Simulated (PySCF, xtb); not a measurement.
In(F)3(HOMe) (CH4F3InO), SMILES CO.[F][In]([F])[F] (of its parts, which are bonded in the computed structure), neutral, multiplicity 1.

GFN2-xTB in xtb at its own geometry gives an orbital gap of 3.19 eV and a dipole moment of 5.56 D.

Geometry: B3LYP-D3(BJ)/def2-SVP. The structure was generated by enumeration; whether it is a known compound was not checked. The def2 effective core potentials stand for the cores of In; spin–orbit coupling is left out.

Problem. What does PBE/def2-TZVP (PySCF) give? (Estimate from the structure and the level; the computed values follow.)

Solution. gap 4.93 eV (levels -8.29 and -3.36 eV), dipole 4.21 D.
